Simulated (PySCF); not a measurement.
Several species in one continuum solvent.

All values: PBE0/pcSseg-1 (PySCF, non-relativistic), each on one gas-phase PBE0-D3(BJ)/def2-SVP geometry that isn't relaxed in the solvent. The solvent is an IEF-PCM continuum (cavity from Bondi-type radii × 1.2). The model holds no explicit solvent molecules, cavitation or dispersion.

Question: Order them by E(solvent) − E(gas) in water (ε = 78.36), most negative first (kJ/mol).
A. `[CH2:1]=[C:2]([CH3:3])[CH2:4][S:5](=[O:6])(=[O:7])[O-:8]` (charge -1) with C1–C2–C4–S5 109°, C2–C4–S5–O6 65°
B. `c1ccc[cH+]cc1`
C. `[CH3:1][S:2][c:3]1[cH:4][cH:5][n:6][n:7]1[CH:8]1[CH2:9][CH2:10]1` with C1–S2–C3–C4 10°, N6–N7–C8–C9 37°

Answer: A (-259.6), B (-221.5), C (-27.5).

```tsv
SMILES	charge	ΔE (kJ/mol)	polarisation term (kJ/mol)	HOMO shift (eV)	dipole gas (D)	dipole solvent (D)	atoms
C=C(C)CS(=O)(=O)[O-]	-1	-259.6	-274.0	-4.58	–	–	15
c1ccc[cH+]cc1	1	-221.5	-221.7	+4.38	–	–	14
CSc1ccnn1C1CC1	0	-27.5	-32.2	-0.15	2.26	3.27	20
```

The ions come first: each gains 221.5 kJ/mol or more, the neutral species gain 27.5 at most. The polarisation term is half the interaction of the solute with the induced surface charges. No dipole is given for ions, as it depends on the origin.

Timing: 6 timed runs behind this (PBE0/pcSseg-1 NMR shielding; inputs of 14 to 20 atoms) took 12 to 46 s of wall time each (median 36 s), on one thread of various AMD EPYC and Arm Neoverse processors (where recorded). Some hosts were shared with other jobs, which can slow a run.
